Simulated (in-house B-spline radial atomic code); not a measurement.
Whole-atom quantities along the 72-electron series, configuration 1s2 2s2 2p6 3s2 3p6 3d10 4s2 4p6 4d10 4f14 5s2 5p6 5d3/2(4). Breit and QED terms are first order and not part of the total energy; the density at the nucleus is averaged over the nuclear charge. Computed with a radial B-spline atomic code at the basis-set limit: Dirac-Hartree-Fock, jj configuration that fills j = l - 1/2 first, finite nuclei.

```tsv
ion	Z	E/Z² (Eh)	Σ<r²> (bohr²)	n(0)/Z³ (bohr⁻³)	Lamb diamagnetic shielding (ppm)	repulsion over attraction	Breit energy (eV)	self-energy (eV)	vacuum polarisation (eV)
Ra16+	88	-3.2213	14.453	5.7751	12702.5	0.12974	846.81	762.7	-169.04
Ac17+	89	?	?	?	?	?	?	?	?
Th18+	90	?	?	?	?	?	?	?	?
Pa19+	91	-3.279	12.517	6.6875	13426.1	0.12555	955.57	879.25	-204.37
U20+	92	-3.2982	11.963	6.9192	13673.8	0.12416	994.1	921.64	-217.39
Np21+	93	-3.3176	11.446	7.3553	13927.4	0.12276	1034	966.07	-231.8
Pu22+	94	-3.3369	10.964	7.6187	14183.4	0.12137	1075.03	1012.51	-246.56
```

**Question.** Fill in the row of Ac17+.

**Answer.** E/Z² (Eh): -3.2406; Σ<r²> (bohr²): 13.757; n(0)/Z³ (bohr⁻³): 6.0853; Lamb diamagnetic shielding (ppm): 12940.3; repulsion over attraction: 0.12834; Breit energy (eV): 881.93; self-energy (eV): 799.86; vacuum polarisation (eV): -180.14.

**Question.** Fill in the row of Th18+.

**Answer.** E/Z² (Eh): -3.2597; Σ<r²> (bohr²): 13.114; n(0)/Z³ (bohr⁻³): 6.3179; Lamb diamagnetic shielding (ppm): 13180.7; repulsion over attraction: 0.12695; Breit energy (eV): 918.13; self-energy (eV): 838.66; vacuum polarisation (eV): -191.72.

**Question.** With what power of Z does the column «Breit energy (eV)» change over this range?

**Answer.** A fit of the logarithm of its size against log Z from Z = 88 to 94 has slope 3.62.

Cost: 7 timed runs behind this took 0.79 to 1.2 s of wall time each (median 1.1 s), on one thread (processor not recorded).
